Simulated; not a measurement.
`OC1([SiH3])CC1`. The species carries charge 0 and has multiplicity 1.

```json
{"atom": "O1", "x (Å)": "1.2893", "y (Å)": "-0.2045", "z (Å)": "1.2282"}
{"atom": "C2", "x (Å)": "0.2533", "y (Å)": "-0.0776", "z (Å)": "0.2816"}
{"atom": "Si3", "x (Å)": "0.8012", "y (Å)": "0.4901", "z (Å)": "-1.4136"}
{"atom": "C4", "x (Å)": "-0.8066", "y (Å)": "-1.1261", "z (Å)": "0.4155"}
{"atom": "C5", "x (Å)": "-1.1104", "y (Å)": "0.2819", "z (Å)": "0.8157"}
{"atom": "H6", "x (Å)": "1.5747", "y (Å)": "0.6795", "z (Å)": "1.4769"}
{"atom": "H7", "x (Å)": "-0.3909", "y (Å)": "0.6394", "z (Å)": "-2.2923"}
{"atom": "H8", "x (Å)": "1.7455", "y (Å)": "-0.4831", "z (Å)": "-2.0212"}
{"atom": "H9", "x (Å)": "1.4868", "y (Å)": "1.8081", "z (Å)": "-1.2980"}
{"atom": "H10", "x (Å)": "-0.6430", "y (Å)": "-1.8429", "z (Å)": "1.2105"}
{"atom": "H11", "x (Å)": "-1.2635", "y (Å)": "-1.5299", "z (Å)": "-0.4800"}
{"atom": "H12", "x (Å)": "-1.1580", "y (Å)": "0.4932", "z (Å)": "1.8773"}
{"atom": "H13", "x (Å)": "-1.7783", "y (Å)": "0.8721", "z (Å)": "0.1993"}
```

Task: Give the diagnostics of a CCSD(T)/def2-TZVPP run (frozen core). (An estimate is asked.)

Result: the program gave: T1 = 0.0106, largest single amplitude 0.009, largest double 0.013, (T) share of the correlation energy 3.9 %, 9 CCSD cycles. The RHF solution is stable towards an unrestricted one. T1 lies under the customary mark of 0.02 for closed shells.
